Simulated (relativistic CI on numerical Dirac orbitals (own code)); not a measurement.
Level scheme of Fl XCII

Computed by Dirac-Coulomb-Breit CI, KLI orbitals optimised for each configuration, QED by a radiative potential, unscaled Slater integrals (own radial code, finite nucleus).

Configuration list (outside the closed core [Ne]): 3s2 3p6 3d5, 3s2 3p5 3d6, 3s2 3p4 3d7, 3s 3p6 3d6, 3p6 3d7, 3s2 3p6 3d4 4s, 3s 3p5 3d7, 3s2 3p6 3d4 4p, 3s2 3p6 3d4 4d, 3s2 3p5 3d5 4s, 3s2 3p6 3d4 4f, 3s2 3p6 3d3 4s2, 3s2 3p6 3d3 4s 4d, 3s2 3p6 3d4 5s, 3s2 3p6 3d3 4p2, 3p6 3d6 4s. Levels of other configurations are missing.

The lowest level is 3s2 3p6 3d5 2D_5/2, with 29 % of that term; Hund's rules for 3s2 3p6 3d5 give 6S with J = 5/2, of which the calculation keeps J, while another term leads.

```csv
No.,Configuration,Term,J,E (10³ cm⁻¹),%,Lifetime (s),jj configuration (%)
1,3s2 3p6 3d5,2D,5/2,0.0,29,,3d5/2 (100)
2,3s2 3p6 3d5,4P,5/2,4174.0,27,5.21e-10,3d3/2^3 3d5/2^2 (100)
3,3s2 3p6 3d5,2H,11/2,4288.1,49,,3d3/2^3 3d5/2^2 (100)
4,3s2 3p6 3d5,4G,7/2,4305.9,28,1.30e-09,3d3/2^3 3d5/2^2 (100)
5,3s2 3p6 3d5,4D,3/2,4358.6,36,6.29e-10,3d3/2^3 3d5/2^2 (100)
6,3s2 3p6 3d5,2G,9/2,4399.3,40,1.33e-06,3d3/2^3 3d5/2^2 (100)
7,3s2 3p6 3d5,2D,5/2,4474.5,45,9.24e-08,3d3/2^3 3d5/2^2 (100)
8,3s2 3p6 3d5,2G,7/2,4528.4,39,1.84e-08,3d3/2^3 3d5/2^2 (100)
9,3s2 3p6 3d5,2S,1/2,4580.3,39,3.96e-07,3d3/2^3 3d5/2^2 (99)
10,3s2 3p6 3d5,2D,3/2,4838.8,69,1.70e-08,3d3/2^3 3d5/2^2 (99)
11,3s2 3p6 3d5,6S,5/2,8475.3,41,3.01e-10,3d3/2^2 3d5/2^3 (100)
12,3s2 3p6 3d5,4G,11/2,8559.1,52,7.56e-10,3d3/2^2 3d5/2^3 (100)
13,3s2 3p6 3d5,4D,7/2,8590.5,53,5.09e-10,3d3/2^2 3d5/2^3 (100)
14,3s2 3p6 3d5,2I,13/2,8598.4,100,4.08e-09,3d3/2^2 3d5/2^3 (100)
15,3s2 3p6 3d5,4G,9/2,8600.7,66,7.56e-10,3d3/2^2 3d5/2^3 (100)
16,3s2 3p6 3d5,4D,1/2,8723.9,80,4.01e-10,3d3/2^2 3d5/2^3 (100)
17,3s2 3p6 3d5,2F,5/2,8726.5,43,5.76e-10,3d3/2^2 3d5/2^3 (100)
18,3s2 3p6 3d5,4P,3/2,8730.2,54,3.42e-10,3d3/2^2 3d5/2^3 (100)
19,3p5 3d6(3F),4G°,11/2,8760.4,44,1.32e-11,3p3/2^3 3d5/2^2 (100)
20,3s2 3p6 3d5,2H,9/2,8783.4,54,5.76e-10,3d3/2^2 3d5/2^3 (100)
21,3s2 3p6 3d5,2G,7/2,8813.6,61,1.62e-09,3d3/2^2 3d5/2^3 (100)
22,3s2 3p6 3d5,2D,3/2,8856.4,80,1.30e-09,3d3/2^2 3d5/2^3 (99)
23,3s2 3p6 3d5,4F,5/2,8880.6,66,4.85e-10,3d3/2^2 3d5/2^3 (100)
24,3p5 3d6(1D),2D°,5/2,8895.5,32,1.02e-11,3p3/2^3 3d5/2^2 (100)
25,3p5 3d6(3F),4F°,9/2,8910.7,38,1.22e-11,3p3/2^3 3d5/2^2 (100)
26,3s2 3p6 3d5,2G,7/2,8949.2,50,1.11e-09,3d3/2^2 3d5/2^3 (100)
27,3s2 3p6 3d5,4P,1/2,8972.1,53,7.53e-10,3d3/2^2 3d5/2^3 (99)
28,3p5 3d6(3P),4D°,7/2,8973.7,36,6.89e-13,3p3/2^3 3d5/2^2 (100)
29,3s2 3p6 3d5,2G,9/2,9077.6,82,1.99e-09,3d3/2^2 3d5/2^3 (100)
30,3p5 3d6(1D),2P°,1/2,9078.6,44,1.20e-11,3p3/2^3 3d5/2^2 (100)
31,3p5 3d6(3F),2F°,7/2,9264.5,30,2.29e-13,3p3/2^3 3d5/2^2 (100)
32,3s2 3p6 3d5,2P,3/2,9322.7,74,2.00e-09,3d3/2^2 3d5/2^3 (100)
33,3s2 3p6 3d5,2D,5/2,9392.6,84,1.47e-09,3d3/2^2 3d5/2^3 (100)
34,3p5 3d6(1S),2P°,3/2,9397.2,37,2.66e-12,3p3/2^3 3d5/2^2 (99)
35,3p5 3d6(3F),2D°,5/2,9555.2,30,6.65e-14,3p3/2^3 3d5/2^2 (100)
36,3p5 3d6(1S),2P°,3/2,9570.9,28,7.95e-14,3p3/2^3 3d5/2^2 (100)
37,3s2 3p6 3d5,4P,5/2,12935.1,31,2.30e-10,3d3/2 3d5/2^4 (100)
38,3p5 3d6(5D),6F°,11/2,13006.7,46,8.29e-12,3p3/2^3 3d3/2^3 3d5/2^3 (100)
39,3s2 3p6 3d5,2H,11/2,13041.3,51,4.47e-10,3d3/2 3d5/2^4 (100)
40,3p5 3d6(3G),4H°,13/2,13044.8,66,3.47e-12,3p3/2^3 3d3/2^3 3d5/2^3 (100)
41,3p5 3d6(5D),6F°,9/2,13048.1,35,3.59e-12,3p3/2^3 3d3/2^3 3d5/2^3 (100)
42,3s2 3p6 3d5,2F,7/2,13058.2,28,3.28e-10,3d3/2 3d5/2^4 (100)
43,3s2 3p6 3d5,4D,3/2,13115.6,34,2.63e-10,3d3/2 3d5/2^4 (100)
44,3p5 3d6(3H),4I°,15/2,13129.8,63,2.77e-11,3p3/2^3 3d3/2^3 3d5/2^3 (100)
45,3s2 3p6 3d5,2G,9/2,13157.7,45,4.57e-10,3d3/2 3d5/2^4 (100)
```

Energies count from the lowest computed level; ° marks odd parity; lifetimes are radiative, by E1, M1, E2, M2 decay to levels of this space only; some are left blank where a channel outside the calculation adds to the decay or the decay crosses a small, uncertain gap. Percentages are summed over parent terms; the parents shown are those of the largest component, closed shells are left out there. Filled j subshells are mostly left out of the jj labels.

The mean weight of the leading LS term, summed over parents, in these 45 levels is 49 %, and that of the leading jj configuration (from the same eigenvectors) 100 %, so jj coupling describes them better and the LS labels are nominal.

At this charge energies of transitions that change n are usually good to better than 1 %, and those within a shell (Δn = 0) to a few per cent.

LS names give the leading component of a level, which can be under half, so a name can repeat, a term be missing and a line seem to break the LS rules.

The calculation behind this took 1.5 s (wall time) on one thread (processor not recorded).
